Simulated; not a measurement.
`[CH3][Ge]([Cl])([Cl])[Cl]` + `N#[C][GeH2][SH]` → `N#[C][Ge]([Cl])([Cl])[Cl]` + `[CH3][GeH2][SH]` at 600 K and 1 bar (redistribution).

Gas-phase electronic energies from the program, PBE0-D4/def2-TZVP geometries. CCSD(T)/CBS is the MP2 limit (def2-TZVPP, def2-QZVPP) plus CCSD(T) − MP2 in def2-TZVPP, frozen cores. For Ge outer-core shells are correlated without core-valence functions, which leaves a few kJ/mol of doubt a bond. Scalar relativity is left out up to krypton. One conformer a species, not always the lowest.

```csv
species,CCSD(T)/CBS energy (Eh),H − E (kJ/mol),S (J/(mol·K))
`[CH3][Ge]([Cl])([Cl])[Cl]`,-3495.45170,168.6,454.8
`N#[C][GeH2][SH]`,-2568.44773,139.1,407.8
`N#[C][Ge]([Cl])([Cl])[Cl]`,-3548.30650,91.8,456.7
`[CH3][GeH2][SH]`,-2515.57584,215.1,406.6
```

H − E and S are ideal-gas, rigid-rotor, harmonic terms from PBE0-D4/def2-TZVP, for one conformer and one mirror image of each species. 1 Eh = 2625.50 kJ/mol, R = 8.31446 J/(mol·K).

Question: By hand: ΔE, ΔH, ΔS and ΔG.

Answer: ΔE = (-3548.30650) + (-2515.57584) − (-3495.45170) − (-2568.44773) = 0.01709 Eh = 44.9 kJ/mol. Δ(H − E) = 91.8 + 215.1 − 168.6 − 139.1 = -0.8, so ΔH = 44.1 kJ/mol. ΔS = 456.7 + 406.6 − 454.8 − 407.8 = 0.7 J/(mol·K). ΔG = 44.1 − 600 × (0.7)/1000 = 43.7 kJ/mol.

Question: By hand: the equilibrium constant, and the temperature at which ΔG would vanish if ΔH and ΔS stayed fixed.

Answer: log₁₀ K = −ΔG/(RT ln 10) = -3.8. ΔG = 0 at ΔH/ΔS = 63000 K, far beyond where these terms or the molecules hold.

The number of gas molecules stays the same, so ΔS is small and ΔH decides. A doubt of 5 kJ/mol in ΔE shifts log₁₀ K by 0.4 here. Other conformers and mirror images would add mixing entropy, several J/(mol·K) or more a flexible species. These are equilibria of isolated gas molecules and say nothing of rates. Largest T1 diagnostic: 0.012 (customary marks: 0.02 for closed shells, 0.045 for open ones).

Wall times of runs on species here (6 to 9 atoms): PBE0-D4/def2-TZVPP single point (4 runs), 1.9 to 4.6 s each on 2 to 4 threads; PBE0-D4/def2-TZVP relaxation (4 runs), 15 to 24 s each on 2 to 4 threads; CCSD(T)/def2-QZVPP single point, 18 s on one NVIDIA H100 GPU, with 2 threads; PBE0-D4/def2-TZVP vibrational analysis (4 runs), 61 s to 2.7 min each on 2 to 4 threads. They ran on various AMD EPYC, Arm Neoverse and Intel Xeon processors. The hosts and some GPUs were shared with other jobs. The program was a development build.
